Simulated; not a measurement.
Kinetic energies: the exact non-interacting value of the Kohn-Sham orbitals and orbital-free approximations, as 100 (|E| - |E exact|)/|E exact|, negative where the magnitude is too small. Species: Po+ [Hg] 6p3; Ne9+ 1s1; Cl2+ [Ne] 3s2 3p3; Ne3+ [He] 2s2 2p3; Pb14+ [Xe] 4f14. Method: non-relativistic Kohn-Sham, LDA (Slater exchange, Perdew-Wang correlation), spin-polarised, spherical densities, point nucleus; computed with a radial shooting solver on a logarithmic mesh with Libxc functionals. Every spin shell is full or empty, so the densities are truly spherical. Functionals are evaluated on that one density, not self-consistently.

[
 {"functional": "exact (hartree)", "Po+": "20664.5", "Ne9+": "49.5706", "Cl2+": "456.472", "Ne3+": "123.207", "Pb14+": "19452.8"},
 {"functional": "Thomas-Fermi", "Po+": "-4.53", "Ne9+": "-8.29", "Cl2+": "-7.18", "Ne3+": "-8.64", "Pb14+": "-4.60"},
 {"functional": "TF + vW", "Po+": "+30.26", "Ne9+": "+91.71", "Cl2+": "+52.55", "Ne3+": "+66.78", "Pb14+": "+30.63"},
 {"functional": "TF + vW/9", "Po+": "-0.67", "Ne9+": "+2.82", "Cl2+": "-0.55", "Ne3+": "-0.26", "Pb14+": "-0.69"},
 {"functional": "LC94", "Po+": "+0.03", "Ne9+": "+2.31", "Cl2+": "+0.15", "Ne3+": "+0.10", "Pb14+": "+0.01"},
 {"functional": "APBEK", "Po+": "+0.05", "Ne9+": "+2.15", "Cl2+": "+0.28", "Ne3+": "+0.18", "Pb14+": "+0.04"},
 {"functional": "revAPBEK", "Po+": "+0.19", "Ne9+": "+3.05", "Cl2+": "+0.63", "Ne3+": "+0.74", "Pb14+": "+0.17"},
 {"functional": "Perdew 92", "Po+": "-0.66", "Ne9+": "+2.85", "Cl2+": "-0.53", "Ne3+": "-0.24", "Pb14+": "-0.68"},
 {"functional": "Pearson", "Po+": "-0.82", "Ne9+": "-2.27", "Cl2+": "-1.51", "Ne3+": "-2.78", "Pb14+": "-0.84"},
 {"functional": "LKT", "Po+": "+15.61", "Ne9+": "+62.70", "Cl2+": "+29.96", "Ne3+": "+41.19", "Pb14+": "+15.83"},
 {"functional": "PG1", "Po+": "+12.16", "Ne9+": "+55.39", "Cl2+": "+24.23", "Ne3+": "+34.64", "Pb14+": "+12.34"},
 {"functional": "Ernzerhof", "Po+": "-0.46", "Ne9+": "+6.78", "Cl2+": "+0.06", "Ne3+": "+1.06", "Pb14+": "-0.48"}
]

Timing: 5 timed runs behind this took 0.04 to 0.27 s of wall time each (median 0.11 s), on one thread (processor not recorded).
